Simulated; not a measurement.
Reactions of CH₉NOSi₂, SMILES `CN([SiH3])[SiH2]O`.

Calculated with an electronic-structure code (gas phase, PBE0-D4/def2-TZVP geometries, no zero-point term in ΔE). CBS: MP2 limit from def2 TZ/QZ plus the TZ coupled-cluster correction, frozen cores. This one scheme is used for every species. DFT in def2-TZVPP. B3LYP here is the variant with VWN-RPA as its local correlation; programs differ in this. Each species was taken in one conformer, which may not be the lowest. Close contacts that the SMILES don't draw, and that count in the energies: H···B 1.34 Å in `BB[SiH2]O`.

```json
{"reaction": "`CN([SiH3])[SiH2]O` + `O[SiH2]S` → `O[SiH2][SiH](O)S` + `CN[SiH3]`", "CCSD(T)/CBS(def2) (kJ/mol)": "87"}
{"reaction": "`CN([SiH3])[SiH2]O` + `BB[SiH2]F` → `BB[SiH2]O` + `CN([SiH3])[SiH2]F`", "CCSD(T)/CBS(def2) (kJ/mol)": "-22"}
{"reaction": "`CN([SiH3])[SiH2]O` + `C=C=C(O)Cl` → `C=C=C(Cl)O[SiH3]` + `CN[SiH2]O`", "CCSD(T)/CBS(def2) (kJ/mol)": "-32"}
{"reaction": "`CN([SiH3])[SiH2]O` + `OBCl` → `[SiH3]OBCl` + `CN[SiH2]O`", "CCSD(T)/CBS(def2) (kJ/mol)": "?"}
{"reaction": "`CN([SiH3])[SiH2]O` + `CC[SiH2]O` → `O[SiH2]C[SiH2]O` + `CN(C)[SiH3]`", "CCSD(T)/CBS(def2) (kJ/mol)": "?"}
{"reaction": "`CN([SiH3])[SiH2]O` + `O[SiH2][O][AlH2]` → `O[SiH]([SiH3])[O][AlH2]` + `CN[SiH2]O`", "CCSD(T)/CBS(def2) (kJ/mol)": "63"}
{"reaction": "`CN([SiH3])[SiH2]O` + `F[BH][AlH2]` → `F[B]([AlH2])[SiH3]` + `CN[SiH2]O`", "CCSD(T)/CBS(def2) (kJ/mol)": "76"}
```

Fill in the missing values. (An estimate is asked.)

The program gave: `CN([SiH3])[SiH2]O` + `OBCl` → `[SiH3]OBCl` + `CN[SiH2]O`: -32.2 kJ/mol; `CN([SiH3])[SiH2]O` + `CC[SiH2]O` → `O[SiH2]C[SiH2]O` + `CN(C)[SiH3]`: +68.4 kJ/mol.

Largest T1 diagnostic: 0.015, for `F[B]([AlH2])[SiH3]`.

Wall-clock times of runs on species here (5 to 14 atoms): PBE0-D4/def2-TZVPP single point (19 runs), 0.95 to 12 s each on 2 to 4 threads, plus one NVIDIA H100 GPU for 2 of the runs; PBE0-D4/def2-TZVP vibrational analysis (15 runs), 33 s to 3.4 min each on 2 to 4 threads. They ran on various AMD EPYC, Arm Neoverse and Intel Xeon processors (where recorded). Some hosts and some GPUs were shared with other jobs. The program was a development build.
